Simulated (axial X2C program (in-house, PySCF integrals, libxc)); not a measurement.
**Spin–orbit effects down a group: molecules with H, CCSD**

Computed with an axial X2C code built on PySCF integrals, spin-free (one-electron X2C) or two-component (2c: spin–orbit coupling with atomic mean-field Coulomb and Gaunt terms, which also bring small scalar terms), in Dyall basis sets with cores contracted in-house; open shells are unrestricted.

Basis sets: Fl dyall-cv3z, Ge dyall-cv3z, H dyall-v3z, Si dyall-v3z, Sn dyall-cv3z. Frozen shells (counts by l): SiH Si 2s1p, H none, 5 electrons correlated; GeH Ge 3s2p, H none, 15 electrons correlated; SnH Sn 4s3p1d, H none, 15 electrons correlated; FlH Fl 6s5p3d2f, H none, 15 electrons correlated. Coupled cluster in natural virtuals with an MP2 remainder. Where the outer core of a metal is frozen, bonds come out longer and ionisation energies lower. Frozen cores can differ along the series, which adds to the trend.

```tsv
molecule	spin-free state	Re (Å)	ωe (cm⁻¹)	De (eV)	2c state	Re 2c (Å)	ωe 2c (cm⁻¹)	De 2c (eV)
SiH	M_S = 1/2, Λ = 1	1.527	2041.2	3.08	Ω = 1/2	1.527	2040.6	3.09
GeH	M_S = 1/2, Λ = 1	1.583	1907.5	2.89	Ω = 1/2	1.584	1904.5	n/a
SnH	M_S = 1/2, Λ = 1	1.768	1727.1	2.64	Ω = 1/2	1.770	1721.2	n/a
FlH	M_S = 1/2, Λ = 1	1.942	1488.7	2.30	Ω = 1/2	2.022	842.6	0.09
```

Each entry is the lowest single determinant of a limited PBE0 search at one distance. De goes to single-determinant-based atoms at the same level (for ions the charge split of lowest energy) and is withheld (n/a) where an atom does not fit its ground term or J level. Main or longest-lived isotopes. One determinant is a doubtful description, or other states lie close, for FlH; these need not be ground states, and all values refer to the states named. Some light 2c atoms are not at their ground J level, so De misses part of their lowering (0.04 eV or less). The lowest determinant changes configuration between the Hamiltonians for FlH, so two states are compared there.

Time and hardware: 8 timed runs behind this (inputs of 2 atoms) took 5 s to 2 min of wall time each (median 74 s), on one thread of Intel Xeon at 2.3 GHz. The hosts were shared, so the times are rough.
